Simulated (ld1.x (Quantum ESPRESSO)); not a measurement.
# PW91 RRKJ dataset for As, scalar-relativistic all-electron reference.

arsenic (As), norm-conserving RRKJ (Kleinman–Bylander form), made with ld1.x (Quantum ESPRESSO) 7.5 (PW91, scalar-relativistic). Core [Ar] 3d10, reference 4s2 4p1 (charge +2). Waves: 4s (bound): rc 1.45 bohr; 4p (bound): rc 1.65 bohr; 4d channel at 0.25 Ry: rc 1.80 bohr. Local part: all-electron potential smoothed inside 1.15 bohr (lloc = -2). Core correction: none.

All-electron outer shells of the reference configuration (PW91, scalar-relativistic, ld1.x):

```json
{"shell": "4s", "level (eV)": "-33.57", "outermost node (bohr)": "0.73", "outermost maximum (bohr)": "1.57"}
{"shell": "4p", "level (eV)": "-22.76", "outermost node (bohr)": "0.77", "outermost maximum (bohr)": "1.83"}
```

**Question.** Does this generation succeed?

**Answer.** No. ld1.x (Quantum ESPRESSO) 7.5 stopped with "compute_phi: phi has nodes before r_c": the RRKJ expansion in Bessel functions gave a pseudo-wave with a node inside its radius. Before that it printed "This function has    1 nodes for 0 < r <    1.460".

Time and hardware: the calculation behind this lasted 0.09 s of wall time on one thread (processor not recorded).
